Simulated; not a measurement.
A set of 12 reactions (redistribution), with CCSD(T)/CBS values in kJ/mol:

```json
{"reaction": "`C#[C][AlH][GeH3]` + `C[S][GeH3]` → `[GeH3][S][GeH3]` + `C#[C][AlH][CH3]`", "ΔE": "-78.7"}
{"reaction": "`[NH2][GaH][SiH2][SiH3]` + `OC(O)O[SiH3]` → `[NH2][GaH][O][SiH3]` + `OC(O)[SiH2][SiH3]`", "ΔE": "-48.8"}
{"reaction": "`[CH3][GeH]([F])[GeH3]` + `OB(Cl)CCl` → `O[B]([GeH3])CCl` + `[CH3][GeH]([F])[Cl]`", "ΔE": "52.3"}
{"reaction": "`CO[CH2][ZnH]` + `C[S][SbH2]` → `C[S][ZnH]` + `CO[CH2][SbH2]`", "ΔE": "-46.3"}
{"reaction": "`[CH3][Sn]([CH3])([CH3])[Cl]` + `O[SiH](Cl)Br` → `[CH3][Sn]([CH3])([Cl])[Cl]` + `C[SiH](O)Br`", "ΔE": "-18.7"}
{"reaction": "`[CH3][Al]([CH3])[OH]` + `[SiH3][BH][GaH2]` → `[CH3][Al]([OH])[SiH3]` + `C[BH][GaH2]`", "ΔE": "-13.8"}
{"reaction": "`N[C](=O)[GeH2][OH]` + `[OH][In]([Cl])[Br]` → `N[C](=O)[GeH2][Cl]` + `[OH][In]([OH])[Br]`", "ΔE": "31.0"}
{"reaction": "`[CH3][Al]([F])[SiH2]F` + `OBNCO` → `OCN[SiH2]F` + `[CH3][Al]([F])[BH]O`", "ΔE": "69.7"}
{"reaction": "`C=C[SiH2][AsH2]` + `[SiH3][O][InH2]` → `C=C[SiH2]O[SiH3]` + `[AsH2][InH2]`", "ΔE": "-89.3"}
{"reaction": "`C[SiH](N)BF` + `[GaH2][SeH]` → `FB[SeH]` + `C[SiH](N)[GaH2]`", "ΔE": "5.5"}
{"reaction": "`[CH3][GeH]([F])[GeH3]` + `C[SiH2]F` → `[CH3][GeH2][F]` + `C[SiH](F)[GeH3]`", "ΔE": "19.2"}
{"reaction": "`[CH3][Sn][NH2]` + `CB(O)F` → `[NH2][Sn][OH]` + `CB(C)F`", "ΔE": "46.5"}
```

Gas-phase electronic energies from the program, PBE0-D4/def2-TZVP geometries. CCSD(T)/CBS is the MP2 limit (def2-TZVPP, def2-QZVPP) plus CCSD(T) − MP2 in def2-TZVPP, frozen cores. This one scheme is used for every species. DFT in def2-TZVPP. B3LYP here is the variant with VWN-RPA as its local correlation; programs differ in this. def2 core potentials past Kr. For As, Br, Ga, Ge, In, Sb, Se, Sn outer-core shells are correlated without core-valence functions, which leaves a few kJ/mol of doubt a bond. Scalar relativity is left out up to krypton. Each species was taken in one conformer, which may not be the lowest.

Give the mean, mean absolute and largest difference (level minus CCSD(T)/CBS, kJ/mol) for: PBE-D4, r2SCAN-D4, PBE0-D4, B3LYP-D4, ωB97X-V, PBE, PBE0, B3LYP, HF/def2-TZVPP, MP2/def2-TZVPP, CCSD/def2-TZVPP, CCSD(T)/def2-TZVPP, SCS-MP2/def2-QZVPP, CCSD/CBS(def2). (Best estimate.)

The calculation gave: 
```tsv
level	mean	mean absolute	largest
PBE-D4	2.8	7.8	17.5
r2SCAN-D4	1.2	3.6	9.6
PBE0-D4	2.3	5.4	16.7
B3LYP-D4	0.3	3.2	6.3
ωB97X-V	-0.1	2.4	-4.6
PBE	3.1	8.1	17.5
PBE0	2.6	5.5	16.6
B3LYP	0.9	4.0	7.1
HF/def2-TZVPP	-1.6	9.0	-24.8
MP2/def2-TZVPP	-0.3	3.2	-8.7
CCSD/def2-TZVPP	0.7	2.1	7.9
CCSD(T)/def2-TZVPP	1.0	1.5	7.7
SCS-MP2/def2-QZVPP	-1.6	2.7	-12.4
CCSD/CBS(def2)	-0.4	1.2	-4.7
```

The largest T1 diagnostic in the set is 0.017, for `[NH2][Sn][OH]` (customary mark 0.02).

CCSD(T)/CBS is a level of theory with its own doubt, and the functionals carry their triple-zeta basis error, so these figures describe this set and don't rank the functionals.

Wall times of runs on species here (5 to 14 atoms): PBE-D4/def2-TZVPP single point (47 runs), 0.85 to 11 s each on 2 to 4 threads, plus one NVIDIA H100 GPU for 2 of the runs; B3LYP-D4/def2-TZVPP single point (47 runs), 1.2 to 12 s each on 2 to 4 threads, plus one NVIDIA H100 GPU for 2 of the runs; wB97X-V/def2-TZVPP single point (47 runs), 2.4 to 18 s each on 2 to 4 threads, plus one NVIDIA H100 GPU for 2 of the runs; MP2/def2-QZVPP single point (41 runs), 4.1 to 44 s each on 2 to 4 threads, plus one NVIDIA H100 GPU for 3 of the runs; PBE0-D4/def2-TZVP relaxation (47 runs), 6.5 s to 1.9 min each on 2 to 4 threads, plus one NVIDIA H100 GPU for 5 of the runs; PBE0-D4/def2-TZVP vibrational analysis (35 runs), 26 s to 4.8 min each on 2 to 4 threads, plus one NVIDIA H100 GPU for 2 of the runs. They ran on various AMD EPYC, Arm Neoverse and Intel Xeon processors (where recorded). Some hosts and some GPUs were shared, and the program was a development build.
